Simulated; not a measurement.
The numbers below are computed, except where a source is named.
Ru+, 43 electrons, occupied as [Kr] 4d7 (the NIST ground configuration). Level of theory: Dirac Kohn-Sham, PBE, spin-unpolarised, spherical densities, point nucleus; open shells fill j = l - 1/2 first (a radial shooting solver on a logarithmic mesh with Libxc functionals).

Unscreened Slater integrals over Kohn-Sham orbitals (cm^-1). Large and small components are both included. Empty in this configuration: 5s1/2.

integral,value
"F0(4d5/2,4d5/2)",121430
"F2(4d5/2,4d5/2)",59106
"F4(4d5/2,4d5/2)",38095
"F0(4d5/2,4d3/2)",122230
"F2(4d5/2,4d3/2)",59520
"G2(4d5/2,4d3/2)",59498
"G4(4d5/2,4d3/2)",38362
"F0(4d5/2,4p3/2)",141340
"F2(4d5/2,4p3/2)",67164
"G1(4d5/2,4p3/2)",83143
"G3(4d5/2,4p3/2)",50356
"F0(4d5/2,4p1/2)",142620
"G3(4d5/2,4p1/2)",49680
"F0(4d5/2,5s1/2)",77849
"G2(4d5/2,5s1/2)",16123
"F0(4d3/2,4d3/2)",123040
"F2(4d3/2,4d3/2)",59952
"F0(4d3/2,4p3/2)",142560
"F2(4d3/2,4p3/2)",68089
"G1(4d3/2,4p3/2)",84585
"G3(4d3/2,4p3/2)",51252
"F0(4d3/2,4p1/2)",143880
"G1(4d3/2,4p1/2)",83597
"F0(4d3/2,5s1/2)",78034
"G2(4d3/2,5s1/2)",15689
"F0(4p3/2,4p3/2)",173450
"F2(4p3/2,4p3/2)",90839
"F0(4p3/2,4p1/2)",175810
"G2(4p3/2,4p1/2)",91878
"F0(4p3/2,5s1/2)",81772
"G1(4p3/2,5s1/2)",5159.1
"F0(4p1/2,4p1/2)",178300
"F0(4p1/2,5s1/2)",81983
"G1(4p1/2,5s1/2)",4875.4
"F0(5s1/2,5s1/2)",64648

Time and hardware: the run behind this took 0.14 s of wall time on one thread (processor not recorded).
